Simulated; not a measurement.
Input (B2PLYP/def2-TZVPD):

Input:
```yaml
crystal:
  periodic: [false, false, false]
  atoms:
    - {symbol: C, position_ang: [-0.00000000, -0.00000000, -0.62355895]}
    - {symbol: C, position_ang: [0.00000000, 0.00000000, 0.62355895]}
basis:
  gaussian:
    orbitals: def2-TZVPD
hamiltonian:
  xc: {name: B2PLYP}
total_charge: 1
magnetization: {spin_polarized: true, initial_magnetization: 1}
correlation: {electrons: outside_noble_gas}
```

Output:

```
Functional definition: B2PLYP
integrals: 0.02 GiB planned
458 factors; integrals over basis functions are off by at most 8.2e-4 eV
mean field: 0.17 GiB planned
mean field evaluation 1: about -2047.9548 eV, gradient 1.5e1 eV
mean field evaluation 2: about -2047.9564 eV, gradient 1.5e1 eV
mean field evaluation 4: about -2048.8550 eV, gradient 4.0e-1 eV
mean field evaluation 8: about -2048.8559 eV, gradient 2.6e-3 eV
mean field evaluation 16: about -2048.8559 eV, gradient 2.8e-7 eV
mean field evaluation 32: about -2050.4439 eV, gradient 6.3e-2 eV
mean field evaluation 64: about -2050.4449 eV, gradient 2.6e-1 eV
mean field -2050.44559840 eV, -75.3524858994 hartree, gradient 3.0e-6 eV, S^2 1.753640; 6 other end points of the search recorded, 0 dependent functions left out
2 core orbitals not correlated
reference -2050.44569916 eV, -75.3524896022 hartree; 4, 3 occupied and 68, 69 virtual orbitals, 458 factors
second order -5.85974360 eV of doubles, -0.00000000 eV of singles
Total energy: -2052.02782994 eV, -75.4106318357 hartree
```

This state (charge 1, doublet) is run at the relaxed geometry of the species with charge 0 and multiplicity 1. The ground state of C2+ is a quartet, which is not run here.

The determinant is spin-contaminated: <S^2> is 1.75 against 0.75 for a pure state.
